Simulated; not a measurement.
Cu(hfac)(PH3) (C₅H₄CuF₆O₂P). Total charge 0; singlet. Geometry PBE-D4/def2-SVP.

```xyz
19

Cu   -1.0680   -0.5891    1.2774
O     0.0344   -1.5255   -0.0656
C     0.7390   -0.8973   -0.9135
C     1.5286   -1.8275   -1.8621
F     0.6889   -2.6790   -2.4860
F     2.4158   -2.5603   -1.1546
F     2.2147   -1.1516   -2.8115
C     0.8847    0.4967   -1.0729
C     0.2419    1.4420   -0.2464
C     0.5216    2.9411   -0.4986
F    -0.6371    3.6163   -0.6382
F     1.2653    3.1579   -1.6073
F     1.1867    3.4666    0.5538
O    -0.5527    1.2337    0.7207
H     1.5378    0.8631   -1.8719
P    -2.3996   -1.3100    2.7970
H    -2.1273   -2.5255    3.5078
H    -3.7448   -1.6308    2.4233
H    -2.7298   -0.5206    3.9486
```

Single mean-field runs in def2-TZVP are fitted with def2-universal-jkfit.

(1) Estimate the orbital energies around the gap (eV) with PBE-D4/def2-SVP, PBE-D4/def2-TZVP, BLYP-D4/def2-TZVP, r2SCAN-D4/def2-TZVP, PBE0-D4/def2-TZVP.

Answers

(1) 
```
orbital  PBE-D4/def2-SVP  PBE-D4/def2-TZVP  BLYP-D4/def2-TZVP  r2SCAN-D4/def2-TZVP  PBE0-D4/def2-TZVP
 HOMO−9            -9.20             -9.57              -9.49                -9.98             -11.16
 HOMO−8            -9.14             -9.46              -9.33                -9.89             -11.12
 HOMO−7            -7.42             -7.75              -7.66                -8.12              -9.40
 HOMO−6            -7.23             -7.60              -7.52                -7.88              -9.32
 HOMO−5            -6.63             -7.03              -6.92                -7.19              -8.73
 HOMO−4            -6.08             -6.57              -6.47                -6.69              -8.42
 HOMO−3            -6.07             -6.54              -6.45                -6.67              -8.36
 HOMO−2            -5.92             -6.24              -6.11                -6.45              -7.81
 HOMO−1            -5.74             -6.14              -6.04                -6.27              -7.35
   HOMO            -5.20             -5.56              -5.46                -5.73              -7.09
   LUMO            -2.83             -3.17              -3.04                -3.12              -2.33
 LUMO+1            -1.29             -1.74              -1.63                -1.52              -0.85
 LUMO+2            -1.01             -1.37              -1.25                -1.14              -0.49
 LUMO+3            -0.94             -1.25              -1.25                -0.75              -0.46
 LUMO+4             0.26             -0.09               0.02                 0.20               1.12
 LUMO+5             0.97              0.37               0.43                 0.86               1.32
```

Wall time of the runs with 19 atoms in the input: PBE-D4/def2-SVP single point, 8.5 s; PBE-D4/def2-TZVP single point, 10 s; BLYP-D4/def2-TZVP single point, 11 s; r2SCAN-D4/def2-TZVP single point, 11 s; PBE0-D4/def2-TZVP single point, 14 s. They ran on one NVIDIA H100 GPU, with 2 threads of AMD EPYC 7R13. Launch command: `dft run in.yaml --threads 2 --pin off --events-out ev --progress --plain --max-ram 32768MiB --backend cuda --devices 0, --max-vram 18GiB`. The times give a sense of scale, and aren't a controlled comparison. The hosts and some GPUs were shared, so the times are rough. The program was a development build.
